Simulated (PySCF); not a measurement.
Spectrum to structure. Method: PySCF, TDDFT B3LYP/def2-SVPD, vertical, gas phase, core orbitals frozen in the response. Geometries: GFN2-xTB, one conformer each.

```csv
state,E (eV),f
S1,4.65,0.101
S2,5.20,0.0009
S3,5.42,0.0007
S4,5.72,0.024
S5,5.98,0.0028
S6,6.02,0.010
S7,6.33,0.0034
S8,6.44,0.384
```

**Question.** Which structure fits?
A. `C#CC1=CC=CP=C1`
B. `COc1oc(C)pc1`
C. `FC[C@@H]([C@@H](O)C(F)F)F`

**Answer.** B. Its S1 lies at 4.65 eV; the nearest of the others has S1 at 4.39 eV. S1 is HOMO→LUMO (93%). Löwdin shares by element: HOMO carbon 41% or more, phosphorus 16%, oxygen 13% or more (atoms not listed hold the other 30%); LUMO phosphorus 39%, carbon 35% or more, oxygen 12% or more. At the same level the other candidates give, for their lowest levels:
- `O[C@@H](C(F)F)[C@@H](F)CF`: 7.39 eV (f 0.009); 8.18 eV (f 0.001); 8.27 eV (f 0.009); 8.58 eV (f 0.017); 8.66 eV (f 0.001); T1 7.07 eV; HOMO -8.48, LUMO 0.11 eV
- `C#Cc1cccpc1`: 4.39 eV (f 0.001); 4.72 eV (f 0.005); 4.81 eV (f 0.142); 4.97 eV (f 0.009); 5.34 eV (f 0.001); T1 3.16 eV; HOMO -6.90, LUMO -1.88 eV

The values belong to the conformer `[CH3:1][O:2][c:3]1[cH:4][p:5][c:6]([CH3:7])[o:8]1`: C1–O2–C3–C4 180°.
Triplets come from the Tamm–Dancoff approximation.

Cost: 3 timed runs behind this (TDDFT B3LYP/def2-SVPD; inputs of 13 to 15 atoms) needed 38 to 88 s of wall time each, on one thread of Arm Neoverse V1 (where recorded). Some hosts were shared with other jobs.
